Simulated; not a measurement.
The numbers below are computed, except where a source is named.
No III, 100 electrons, occupied as [Rn] 5f14. Code: a radial shooting solver on a logarithmic mesh with Libxc functionals. Model: scalar-relativistic Kohn-Sham, r2SCAN, spin-unpolarised, spherical densities, finite nucleus; meta-GGA in the generalised Kohn-Sham scheme; Fermi nuclear charge, rms radius 5.9 fm (estimated from 0.836 A^(1/3) + 0.57 fm).

Normalised radial functions P(r) = r R(r), r in bohr:

```
   r/bohr * 5s, o 6p, + 5f (the largest magnitude, 1.64, reaches the edge; | marks zero, & curves that meet)
 0.001185                             &   *
 0.001368                             &   *
  0.00158                             &   *
  0.00184                             &    *
 0.002125                             &    *
 0.002454                             &    *
 0.002834                             &    *
 0.003299                             &     *
  0.00381                             &     *
   0.0044                             +o    *
 0.005123                             +o   *
 0.005916                             +o   *
 0.006832                             +o   *
 0.007891                             +o  *
 0.009186                             +o *
  0.01061                             + &
  0.01225                             & o
  0.01426                            *+ o
  0.01647                          *  + o
  0.01902                        *    +  o
  0.02197                       *     +  o
  0.02558                     *       +  o
  0.02954                     *       +  o
  0.03411                     *       + o
  0.03971                       *     + o
  0.04586                         *   |&
  0.05297                             &+
  0.06117                            o| + *
  0.07121                          o  | +     *
  0.08224                         o   |  +       *
  0.09498                         o   |   +      *
   0.1106                          o  |    +   *
   0.1277                           o |   *  +
   0.1475                          *  o       +
   0.1703                   *         |  o     +
   0.1983              *              |    o   +
    0.229             *               |     o  +
   0.2645                  *          |    o +
   0.3079                            *| o +
   0.3556                           o +         *
   0.4106                       o +   |                   *
   0.4742                    +o       |                         *
   0.5521                +    o       |                          *
   0.6376             +          o    |                      *
   0.7363            +                o                *
   0.8572            +                |     o    *
     0.99             +               |     *    o
    1.143               +             |  *          o
     1.32                 +           |*              o
    1.537                    +        *              o
    1.775                      +      *            o
     2.05                        +    *         o
    2.387                         +   *      o
    2.756                           + *   o
    3.183                            +* o
    3.676                            +*o
     4.28                             &o
    4.943                             &
```

5s: eigenvalue -492.28 eV, 4 radial nodes at r = 0.0126, 0.0535, 0.139, 0.314 bohr, <r> = 0.548 bohr, 90 % of the charge inside 0.771 bohr. 6p: eigenvalue -41.536 eV, 4 radial nodes at r = 0.0517, 0.147, 0.332, 0.736 bohr, <r> = 1.55 bohr, 90 % of the charge inside 2.24 bohr. 5f: eigenvalue -20.958 eV, 1 radial node at r = 0.357 bohr, <r> = 1.04 bohr, 90 % of the charge inside 1.68 bohr.

Run time: the calculation behind this took 0.16 s on one thread (processor not recorded).
